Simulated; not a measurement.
Results of a calculation; reference values are marked as such.
Es, configuration [Rn] 5f11 6d0.5 7s1.5 (fractional occupations, a model configuration).

Code: a radial shooting solver on a logarithmic mesh with Libxc functionals. Model: scalar-relativistic Kohn-Sham, PBE, spin-polarised, spherical densities, finite nucleus; open shells are filled with parallel spins first (spin-orbit coupling, left out, can overturn this in heavy ions); Fermi nuclear charge, rms radius 5.85 fm (estimated from 0.836 A^(1/3) + 0.57 fm).

Energy parts (hartree):
part                       energy
total                 -33794.5140
kinetic                41066.5023
electron-nucleus      -86773.2707
Hartree                12452.3744
exchange-correlation    -540.1200

Orbitals (lengths in bohr, moments of r in powers of bohr; r(90%) holds 90 % of the orbital's charge):
| orbital | occ. | eigenvalue (hartree) | r(90%) | <r> |
|---|---|---|---|---|
| 1s up | 1 | -5107.680 | 0.0228 | 0.01220 |
| 1s down | 1 | -5107.680 | 0.0228 | 0.01220 |
| 2s up | 1 | -982.9604 | 0.0802 | 0.05115 |
| 2s down | 1 | -982.9598 | 0.0802 | 0.05115 |
| 2p up | 3 | -793.8859 | 0.0799 | 0.04873 |
| 2p down | 3 | -793.8852 | 0.0799 | 0.04873 |
| 3s up | 1 | -253.8753 | 0.195 | 0.1322 |
| 3s down | 1 | -253.8605 | 0.195 | 0.1322 |
| 3p up | 3 | -202.2583 | 0.207 | 0.1382 |
| 3p down | 3 | -202.2426 | 0.207 | 0.1382 |
| 3d up | 5 | -162.3808 | 0.195 | 0.1262 |
| 3d down | 5 | -162.3684 | 0.195 | 0.1262 |
| 4s up | 1 | -67.32820 | 0.406 | 0.2841 |
| 4s down | 1 | -67.31877 | 0.406 | 0.2841 |
| 4p up | 3 | -50.51447 | 0.446 | 0.3093 |
| 4p down | 3 | -50.50671 | 0.446 | 0.3093 |
| 4d up | 5 | -35.32595 | 0.471 | 0.3197 |
| 4d down | 5 | -35.31721 | 0.471 | 0.3197 |
| 4f up | 7 | -19.86961 | 0.476 | 0.3100 |
| 4f down | 7 | -19.85555 | 0.476 | 0.3100 |
| 5s up | 1 | -15.38908 | 0.814 | 0.5783 |
| 5s down | 1 | -15.34478 | 0.814 | 0.5777 |
| 5p up | 3 | -10.02285 | 0.930 | 0.6553 |
| 5p down | 3 | -9.96628 | 0.929 | 0.6545 |
| 5d up | 5 | -4.85810 | 1.10 | 0.7581 |
| 5d down | 5 | -4.79222 | 1.10 | 0.7574 |
| 5f up | 7 | -0.19158 | 1.87 | 1.154 |
| 5f down | 4 | -0.12751 | 1.92 | 1.175 |
| 6s up | 1 | -2.15000 | 1.82 | 1.276 |
| 6s down | 1 | -2.09022 | 1.83 | 1.280 |
| 6p up | 3 | -0.91820 | 2.38 | 1.631 |
| 6p down | 3 | -0.87259 | 2.40 | 1.642 |
| 6d up | 0.5 | -0.03365 | 6.99 | 4.036 |
| 7s up | 1 | -0.15755 | 5.76 | 3.876 |
| 7s down | 0.5 | -0.13344 | 5.93 | 3.965 |

The highest occupied level is 6d up at -0.916 eV. Spin moment in Bohr magnetons: 4. Summed over all electrons, <r^2> = 91.52 bohr^2, which gives a Langevin (diamagnetic) susceptibility term of -72.5 x 10^-6 cm^3/mol. The density falls to 0.001 e/bohr^3 at r = 4.99 bohr.

Run time: the calculation behind this took 0.28 s of wall time on one thread (processor not recorded).
